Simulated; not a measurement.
Relaxation of C2H9NSi (intended: SMILES C[C@H](N)[SiH3]; positions of C2 and N3 exchanged). Method: B3LYP (VWN5)-D3(BJ)/def2-TZVP, restricted.

Input:
```yaml
crystal:
  periodic: [false, false, false]
  atoms:
    - { symbol: C, position_ang: [-1.0027, -1.0615, -0.106] }
    - { symbol: C, position_ang: [-0.7847, 1.3507, 0.2845] }
    - { symbol: N, position_ang: [-0.1066, 0.0624, 0.4151] }
    - { symbol: Si, position_ang: [1.5051, 0.0943, -0.5522] }
    - { symbol: H, position_ang: [-1.2654, -0.8894, -1.172] }
    - { symbol: H, position_ang: [-1.9396, -1.1061, 0.4889] }
    - { symbol: H, position_ang: [-0.4871, -2.0412, -0.0112] }
    - { symbol: H, position_ang: [0.1327, -0.1298, 1.4847] }
    - { symbol: H, position_ang: [-0.1761, 2.0864, 0.7123] }
    - { symbol: H, position_ang: [-1.6529, 1.3258, 0.8678] }
    - { symbol: H, position_ang: [1.2199, 0.346, -1.9727] }
    - { symbol: H, position_ang: [2.3694, 1.1624, -0.0288] }
    - { symbol: H, position_ang: [2.188, -1.2001, -0.4104] }
basis:
  gaussian: { orbitals: def2-TZVP }
hamiltonian:
  xc: b3lyp5
  dispersion: d3bj
magnetization:
  spin_polarized: false
relax:
  f_tol: 0.004
  max_steps: 150
  escape_saddle: false
```

Output:

```
[...]
the calculation of the forces begins
reference -11586.15380351 eV, -425.7832989020 hartree; 21, 21 occupied and 163, 163 virtual orbitals, 1172 factors
relax step  18: F+E_penalty+E_count = -11586.58881429 eV  Δ(F+E_penalty+E_count) = -1.580e-2 eV  max|allowed force component| = 1.496e-1 eV/Å  Δτ_max = 0.0398 Å  (31 SCF iters, accepted)
these checks for a lower state are left out or cut short: starts, cluster_reference, orbital_swaps, neighbouring_geometries, increment
integrals: 0.10 GiB planned
1172 factors; their error is unknown
mean field: 0.88 GiB planned
mean field -11586.15440274 eV, -425.7833209232 hartree, gradient 1.2e-5 eV, S^2 0.000000; 0 other end points of the search recorded, 0 dependent functions left out
the calculation of the forces begins
reference -11586.15469082 eV, -425.7833315101 hartree; 21, 21 occupied and 163, 163 virtual orbitals, 1172 factors
relax step  19: F+E_penalty+E_count = -11586.59140564 eV  Δ(F+E_penalty+E_count) = -2.591e-3 eV  max|allowed force component| = 1.890e-1 eV/Å  Δτ_max = 0.1265 Å  (28 SCF iters, accepted)
these checks for a lower state are left out or cut short: starts, cluster_reference, orbital_swaps, neighbouring_geometries, increment
integrals: 0.10 GiB planned
1172 factors; their error is unknown
mean field: 0.89 GiB planned
mean field -11586.16190951 eV, -425.7835967921 hartree, gradient 1.1e-5 eV, S^2 0.000000; 0 other end points of the search recorded, 0 dependent functions left out
the calculation of the forces begins
reference -11586.16219690 eV, -425.7836073531 hartree; 21, 21 occupied and 163, 163 virtual orbitals, 1172 factors
relax step  20: F+E_penalty+E_count = -11586.59951729 eV  Δ(F+E_penalty+E_count) = -8.112e-3 eV  max|allowed force component| = 5.043e-2 eV/Å  Δτ_max = 0.0513 Å  (30 SCF iters, accepted)
these checks for a lower state are left out or cut short: starts, cluster_reference, orbital_swaps, neighbouring_geometries, increment
integrals: 0.10 GiB planned
1172 factors; their error is unknown
mean field: 0.89 GiB planned
mean field evaluation 160: about -11586.1626 eV, gradient 6.5e-3 eV
mean field -11586.16264010 eV, -425.7836236406 hartree, gradient 1.1e-5 eV, S^2 0.000000; 0 other end points of the search recorded, 0 dependent functions left out
the calculation of the forces begins
reference -11586.16292732 eV, -425.7836341957 hartree; 21, 21 occupied and 163, 163 virtual orbitals, 1172 factors
relax step  21: F+E_penalty+E_count = -11586.60019194 eV  Δ(F+E_penalty+E_count) = -6.746e-4 eV  max|allowed force component| = 2.589e-2 eV/Å  Δτ_max = 0.0360 Å  (30 SCF iters, accepted)
these checks for a lower state are left out or cut short: starts, cluster_reference, orbital_swaps, neighbouring_geometries, increment
integrals: 0.10 GiB planned
1172 factors; their error is unknown
mean field: 0.88 GiB planned
mean field -11586.16316212 eV, -425.7836428245 hartree, gradient 1.1e-5 eV, S^2 0.000000; 0 other end points of the search recorded, 0 dependent functions left out
the calculation of the forces begins
reference -11586.16344893 eV, -425.7836533644 hartree; 21, 21 occupied and 163, 163 virtual orbitals, 1172 factors
relax step  22: F+E_penalty+E_count = -11586.60079155 eV  Δ(F+E_penalty+E_count) = -5.996e-4 eV  max|allowed force component| = 4.268e-2 eV/Å  Δτ_max = 0.0536 Å  (29 SCF iters, accepted)
these checks for a lower state are left out or cut short: starts, cluster_reference, orbital_swaps, neighbouring_geometries, increment
integrals: 0.10 GiB planned
1172 factors; their error is unknown
mean field: 0.89 GiB planned
mean field -11586.16337083 eV, -425.7836504943 hartree, gradient 1.1e-5 eV, S^2 0.000000; 0 other end points of the search recorded, 0 dependent functions left out
the calculation of the forces begins
reference -11586.16365739 eV, -425.7836610253 hartree; 21, 21 occupied and 163, 163 virtual orbitals, 1172 factors
relax step  23: F+E_penalty+E_count = -11586.60105412 eV  Δ(F+E_penalty+E_count) = -2.626e-4 eV  max|allowed force component| = 2.929e-2 eV/Å  Δτ_max = 0.0341 Å  (30 SCF iters, accepted)
these checks for a lower state are left out or cut short: starts, cluster_reference, orbital_swaps, neighbouring_geometries, increment
integrals: 0.10 GiB planned
1172 factors; their error is unknown
mean field: 0.88 GiB planned
mean field -11586.16342744 eV, -425.7836525747 hartree, gradient 1.1e-5 eV, S^2 0.000000; 0 other end points of the search recorded, 0 dependent functions left out
the calculation of the forces begins
reference -11586.16371378 eV, -425.7836630974 hartree; 21, 21 occupied and 163, 163 virtual orbitals, 1172 factors
relax step  24: F+E_penalty+E_count = -11586.60122145 eV  Δ(F+E_penalty+E_count) = -1.673e-4 eV  max|allowed force component| = 1.475e-2 eV/Å  Δτ_max = 0.0297 Å  (31 SCF iters, accepted)
these checks for a lower state are left out or cut short: starts, cluster_reference, orbital_swaps, neighbouring_geometries, increment
integrals: 0.10 GiB planned
1172 factors; their error is unknown
mean field: 0.89 GiB planned
mean field -11586.16326993 eV, -425.7836467864 hartree, gradient 1.1e-5 eV, S^2 0.000000; 0 other end points of the search recorded, 0 dependent functions left out
the calculation of the forces begins
reference -11586.16355614 eV, -425.7836573046 hartree; 21, 21 occupied and 163, 163 virtual orbitals, 1172 factors
relax step  25: F+E_penalty+E_count = -11586.60127512 eV  Δ(F+E_penalty+E_count) = -5.368e-5 eV  max|allowed force component| = 8.246e-3 eV/Å  Δτ_max = 0.0200 Å  (31 SCF iters, accepted)
these checks for a lower state are left out or cut short: starts, cluster_reference, orbital_swaps, neighbouring_geometries, increment
integrals: 0.10 GiB planned
1172 factors; their error is unknown
mean field: 0.88 GiB planned
mean field evaluation 192: about -11586.1541 eV, gradient 3.2e-4 eV
mean field -11586.16324154 eV, -425.7836457431 hartree, gradient 1.1e-5 eV, S^2 0.000000; 0 other end points of the search recorded, 0 dependent functions left out
the calculation of the forces begins
reference -11586.16352771 eV, -425.7836562596 hartree; 21, 21 occupied and 163, 163 virtual orbitals, 1172 factors
relax step  26: F+E_penalty+E_count = -11586.60128491 eV  Δ(F+E_penalty+E_count) = -9.785e-6 eV  max|allowed force component| = 4.529e-3 eV/Å  Δτ_max = 0.0057 Å  (32 SCF iters, accepted)
these checks for a lower state are left out or cut short: starts, cluster_reference, orbital_swaps, neighbouring_geometries, increment
integrals: 0.10 GiB planned
1172 factors; their error is unknown
mean field: 0.88 GiB planned
mean field -11586.16322255 eV, -425.7836450452 hartree, gradient 1.1e-5 eV, S^2 0.000000; 0 other end points of the search recorded, 0 dependent functions left out
the calculation of the forces begins
reference -11586.16350872 eV, -425.7836555616 hartree; 21, 21 occupied and 163, 163 virtual orbitals, 1172 factors
relax step  27: F+E_penalty+E_count = -11586.60128765 eV  Δ(F+E_penalty+E_count) = -2.739e-6 eV  max|allowed force component| = 1.404e-3 eV/Å  Δτ_max = 0.0010 Å  (32 SCF iters, accepted)
integrals: 0.10 GiB planned
1172 factors; their error is unknown
mean field: 0.88 GiB planned
mean field evaluation 224: about -11586.1632 eV, gradient 6.8e-3 eV
mean field -11586.16322255 eV, -425.7836450452 hartree, gradient 1.1e-5 eV, S^2 0.000000; 1 other end points of the search recorded, 0 dependent functions left out
the calculation of the forces begins
reference -11586.16350872 eV, -425.7836555616 hartree; 21, 21 occupied and 163, 163 virtual orbitals, 1172 factors
Total energy: -11586.60157381 eV, -425.7997541570 hartree
Atom 0 at    -1.249992    -1.192055    -0.051954 Å, force     0.000630     0.000011     0.000338 eV/Å
Atom 1 at     0.109486     0.738210     0.588223 Å, force    -0.001404     0.000637    -0.000454 eV/Å
Atom 2 at    -0.326877    -0.620041     0.916846 Å, force    -0.001098    -0.000835    -0.000608 eV/Å
Atom 3 at     1.439918     0.777312    -0.758977 Å, force     0.000412     0.000748     0.001349 eV/Å
Atom 4 at    -0.743062    -1.346769    -1.005995 Å, force    -0.000300    -0.000021     0.000394 eV/Å
Atom 5 at    -2.133476    -0.561024    -0.245095 Å, force     0.000351    -0.000038     0.000075 eV/Å
Atom 6 at    -1.591767    -2.165271     0.302537 Å, force     0.000056     0.000160    -0.000237 eV/Å
Atom 7 at    -0.757525    -0.626049     1.833042 Å, force     0.000183     0.000165     0.000159 eV/Å
Atom 8 at     0.568122     1.179567     1.478133 Å, force     0.000647    -0.000328    -0.000596 eV/Å
Atom 9 at    -0.725687     1.404421     0.307361 Å, force    -0.000446     0.000023     0.000081 eV/Å
Atom 10 at     0.962897     0.182686    -2.031014 Å, force    -0.000460    -0.000833     0.000218 eV/Å
Atom 11 at     1.806182     2.192135    -1.023281 Å, force     0.000611     0.000397     0.000141 eV/Å
Atom 12 at     2.641782     0.036776    -0.309825 Å, force     0.000817    -0.000086    -0.000861 eV/Å
Dipole moment:    -0.272516     0.064691     0.159798 e Å
```

Vibrations at the relaxed geometry, end of the output:

```
Atom 5 at    -2.133476    -0.561024    -0.245095 Å, force     0.000426     0.000008     0.000024 eV/Å
Atom 6 at    -1.591767    -2.165271     0.302537 Å, force     0.000065     0.000138    -0.000250 eV/Å
Atom 7 at    -0.757525    -0.626049     1.833042 Å, force     0.000190     0.000174     0.000130 eV/Å
Atom 8 at     0.568122     1.179567     1.478133 Å, force     0.000617    -0.000373    -0.000569 eV/Å
Atom 9 at    -0.725687     1.404421     0.307361 Å, force    -0.000412     0.000290     0.000124 eV/Å
Atom 10 at     0.962897     0.182686    -2.031014 Å, force    -0.000287    -0.000800     0.000180 eV/Å
Atom 11 at     1.806182     2.192135    -1.023281 Å, force     0.000593     0.000414     0.000142 eV/Å
Atom 12 at     2.641782     0.036776    -0.309825 Å, force     0.000805    -0.000097    -0.000813 eV/Å
Dipole moment:    -0.272510     0.064705     0.159799 e Å
Vibrations: 62.66 159.23 199.42 274.36 377.65 518.05 587.40 697.89 810.39 866.56 936.89 943.79 955.82 964.49 1113.88 1138.64 1165.55 1268.00 1303.08 1450.37 1464.31 1483.55 1491.07 1519.05 2213.90 2224.28 2234.19 2906.74 2929.37 3047.49 3061.03 3101.19 3505.71 cm⁻¹, zero-point energy 2.912140 eV
```

Outcome: the SiH3 group moves from N3 to C2 during the relaxation, giving an isomer of the intended molecule (relative to the intended bonds: lost C1–C2, C2–H8, N3–H9, N3–H10; formed C1–N3, C2–H9, C2–H10, N3–H8), SMILES CNC[SiH3]; minimum. Another start of this set ends 211.1 kJ/mol lower at this level (C[SiH](C)N; Cs). Bonds are judged by distance (1.2 times the sum of covalent radii, 1.32 for bridging hydrogen, 1.5 where pieces are held stiffly; atoms across a flat four-ring of two O, N, S or halogen bridges, and doubly bridged s-block atoms, are not joined). Atom labels in these lines count from 1, the log counts from 0.
